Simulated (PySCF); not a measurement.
Geometry (Å), atoms numbered from 1 in this order:
```xyz
13

W     0.079    0.060   -0.085
S     0.045    0.031    2.541
H    -1.002   -0.808    2.708
C     0.121    0.084   -2.069
O     0.145    0.094   -3.233
C     2.132    0.067    0.010
O     3.282    0.069    0.062
C    -1.974    0.058   -0.038
O    -3.125    0.055    0.006
C     0.081    2.113    0.009
O     0.078    3.263    0.063
C     0.082   -1.994   -0.007
O     0.086   -3.144    0.056
```

Total charge -1.

Geometry: PBE0-D3(BJ)/def2-SVP; GIAO shifts from PySCF 2.14, gas phase, scalar relativity only through the core potential, averaged over equivalent atoms.

At B3LYP/pcSseg-1 (def2-TZVP on W) (239 basis functions, 100 s wall time on 1 thread of an Intel Xeon, shared host):
| atoms | δ (ppm) |
| --- | --- |
| S2 | -424.3 |
| H3 | -3.45 |
| C4 | 225.3 |
| C6/C8/C10/C12 | 221.1 |
| O7/O9/O11/O13 | 403.2 |
| O5 | 397.3 |

Chemical shifts δ = σref − σ; CS2 for 33S (σ = 485.41 ppm); 1H (σ = 31.38 ppm), 13C (σ = 179.24 ppm) vs TMS; 17O (σ = 334.04 ppm) vs H2O, all at this level.

**Question.** What do these become at PBE0/pcSseg-1 (def2-TZVP on W)?

**Answer.** 
```csv
atoms,δ at PBE0/pcSseg-1 (def2-TZVP on W),change
S2,-447.2,-22.9
H3,-3.24,+0.21
C4,224.0,-1.3
C6/C8/C10/C12,221.1,+0.0
O7/O9/O11/O13,402.3,-0.9
O5,393.8,-3.5
```

Scale: 33S (495.66 ppm) against CS2; 1H (31.27 ppm), 13C (184.41 ppm) against TMS; 17O (334.56 ppm) vs H2O (reference shieldings calculated alike).

The largest change is at S2 (sulfur bonded to W, H). Cost: 239 basis functions, 2.8 min wall time on 1 thread of an Intel Xeon, shared host.

W is described by an effective core potential, so it has no shielding of its own here; spin–orbit effects on the atoms bonded to it, which can be large, are absent, and the values of these neighbours are rough. Unscaled 17O shifts of doubly bonded oxygen tend to come out too high, by tens of ppm or more. Experimental scales use liquid or dissolved standards, which lie at an offset from isolated H2O (liquid H2O: subtract about 36 ppm).
